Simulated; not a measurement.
Isolated molecules relaxed with PBE0-D4/def2-TZVP; ΔE leaves out vibrations. CCSD(T)/CBS is the MP2 limit (def2-TZVPP, def2-QZVPP) plus CCSD(T) − MP2 in def2-TZVPP, frozen cores. Functionals use def2-TZVPP. Elements past krypton have def2 core potentials. For W outer-core shells are correlated without core-valence functions, which leaves a few kJ/mol of doubt a bond. Each species was taken in one conformer, which may not be the lowest.

`C#CBF` + `[O]=[W](=[O])([OH])[OH]` → `C#CBO` + `[O]=[W](=[O])([OH])[F]`  (redistribution)

```csv
level,ΔE (kJ/mol)
PBE-D4,-29.7
BHLYP-D4,-20.6
PBE,-30.2
HF/CBS(def2),-17.5
```

What does CCSD(T)/CBS give? (An estimate is asked.)

The program gave: -22.1 kJ/mol. The listed levels differ from it by -7.6, 1.5, -8.1, 4.6 kJ/mol.

Largest T1 diagnostic among the species: 0.023, so the coupled-cluster value is less sure than usual.

At CCSD(T), def2-SVP lies −7.7 kJ/mol from the extrapolated value and def2-TZVPP +0.3 kJ/mol. From r2SCAN to r2SCAN0 (25 % exact exchange), in def2-TZVPP and without D4, ΔE moves by +3.1 kJ/mol. Leaving LDA and LC-ωPBE aside and taking each functional with its dispersion term where it has one, the values, not all of them listed here, spread over 9.6 kJ/mol, from revPBE-D4 to BHLYP-D4.

CCSD(T)/CBS has its own doubt, a few kJ/mol and more with outer-core shells, so smaller differences from it don't rank the levels.

Wall times of runs on species here (6 to 7 atoms): revPBE-D4/def2-TZVPP single point (4 runs), 1.1 to 1.3 s each; LC-wPBE/def2-TZVPP single point (2 runs), 1.4 to 1.7 s each; MP2/def2-QZVPP single point (4 runs), 6.5 to 11 s each; CCSD(T)/def2-TZVPP single point (4 runs), 14 to 95 s each. They ran on 2 to 4 threads of Arm Neoverse V2 or Intel Xeon Platinum 8488C (where recorded). Some hosts were shared with other jobs. The program was a development build.
